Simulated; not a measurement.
The iridium ion Ir38+, configuration [Kr] 4d1 5s2 (not the ground configuration). Method: scalar-relativistic Kohn-Sham, PBEsol, spin-unpolarised, spherical densities, point nucleus; computed with a radial shooting solver on a logarithmic mesh with Libxc functionals.

Unscreened Slater integrals over Kohn-Sham orbitals (eV). Empty in this configuration: 4f.

integral,value
"F0(5s,5s)",36.606
"F0(5s,4d)",43.406
"G2(5s,4d)",4.9094
"F0(5s,4p)",43.365
"G1(5s,4p)",4.4677
"F0(5s,4s)",43.663
"G0(5s,4s)",3.3098
"F0(5s,4f)",44.022
"G3(5s,4f)",4.4315
"F0(4d,4d)",61.808
"F2(4d,4d)",31.500
"F4(4d,4d)",21.483
"F0(4d,4p)",61.577
"F2(4d,4p)",31.541
"G1(4d,4p)",39.118
"G3(4d,4p)",25.116
"F0(4d,4s)",62.548
"G2(4d,4s)",31.156
"F0(4d,4f)",63.568
"F2(4d,4f)",31.795
"F4(4d,4f)",20.697
"G1(4d,4f)",31.909
"G3(4d,4f)",22.333
"G5(4d,4f)",16.515
"F0(4p,4p)",61.528
"F2(4p,4p)",32.053
"F0(4p,4s)",62.465
"G1(4p,4s)",42.178
"F0(4p,4f)",63.403
"F2(4p,4f)",32.073
"G2(4p,4f)",24.924
"G4(4p,4f)",18.491
"F0(4s,4s)",63.492
"F0(4s,4f)",64.606
"G3(4s,4f)",22.376
"F0(4f,4f)",66.919
"F2(4f,4f)",36.206
"F4(4f,4f)",23.837
"F6(4f,4f)",17.513

Derived for the open shells (J is the average intra-shell exchange parameter used in DFT+U). 4d: Racah B = F2/49 - 5 F4/441 = 0.3993 eV, C = 35 F4/441 = 1.705 eV, C/B = 4.27, F4/F2 = 0.682, J = (F2 + F4)/14 = 3.784 eV.

The calculation behind this needed 0.15 s on one thread (processor not recorded).
